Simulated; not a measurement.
Program: an electronic-structure code. Geometries: PBE0-D4/def2-TZVP. ΔE: electronic, gas phase. CCSD(T)/CBS adds triple-zeta CCSD(T) − MP2 to the extrapolated MP2 energy (def2 sets, frozen cores). DFT in def2-TZVPP. B3LYP here is the variant with VWN-RPA as its local correlation; programs differ in this. One conformer a species, not always the lowest.

Consider the formal exchange of groups at the Si–N bond: `OC(F)=C=N[SiH3]` + `C1CCC1` → `[SiH3]C1CCC1` + `N=C=C(O)F`.

```csv
species,B3LYP energy (Eh)
`OC(F)=C=N[SiH3]`,-598.03134
`C1CCC1`,-157.27529
`[SiH3]C1CCC1`,-447.99550
`N=C=C(O)F`,-307.28622
```

Task: Work out ΔE.

Result: ΔE = (-447.99550) + (-307.28622) − (-598.03134) − (-157.27529) = 0.02491 Eh = +15.6 kcal/mol. CCSD(T)/CBS gives +13.1 kcal/mol.

Largest T1 diagnostic among the species: 0.014.

The D4 term adds −1.7 kcal/mol with B3LYP and −0.9 kcal/mol with PBE0; it sums over pairs of atoms, weighted by their polarisabilities, and B3LYP, whose exchange is more repulsive, gets the larger term. In def2-TZVPP, CCSD(T) changes the Hartree–Fock value by −5.1 kcal/mol (the triples alone add −0.6 kcal/mol) and MP2 changes it by −4.0 kcal/mol.

Wall-clock times of runs on species here (7 to 15 atoms): PBE0-D4/def2-TZVPP single point (4 runs), 2.3 to 5 s each; CCSD(T)/def2-TZVPP single point (4 runs), 16 s to 15 min each. They ran on 2 to 4 threads of Arm Neoverse V1 or Arm Neoverse V2 (where recorded). Some hosts were shared, so the times are rough. The program was a development build.
